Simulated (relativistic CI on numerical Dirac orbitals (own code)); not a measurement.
Calculated at this level of theory: Dirac-Coulomb-Breit CI, separate exchange-only KLI orbitals for each configuration, model QED (radiative potential, 1s self-energy scaled to tabulated hydrogen-like ionisation energies up to Z = 110 and extrapolated), unscaled Slater integrals (own radial code, finite nucleus).

The strongest absorption lines from the ground level of an ion, among the configurations computed and to levels below about 1420 eV (vacuum wavelength in Å, gf): 19.760 (5.6), 19.851 (0.65), 19.892 (3.3), 20.713 (3.7), 21.587 (0.54), 25.047 (2.6), 25.081 (1), 25.590 (1.2).

Q: Which ion is it?
A. Fl LXVI
B. No LVI
C. Fl LXVIII
D. Fl LXX

A: C. Fl LXVIII has 47 electrons and the ground level 4s²4p⁶4d¹⁰4f ²F°5/2; the strongest line goes to 4s²4p⁶4d⁹4f² ²F5/2. The pattern of lines fixes the number of electrons, and along that sequence the line energies rise steadily with the charge (about as its square where n changes within one kind of shell, about linearly where n is kept but much faster in heavy ions where fine structure, which grows about as Z⁴, sets the gap, and irregularly where shells cross), which fixes Z. Configurations outside the model, such as inner-shell arrays, can give stronger lines. At this charge energies of transitions that change n are usually good to better than 1 %, and those within a shell (Δn = 0) to a few per cent.

LS names give the leading component of a level, which can be under half, so a name can repeat, a term be missing and a line seem to break the LS rules.

Run time: the calculation behind this needed 2 s (wall time) on one thread (processor not recorded).
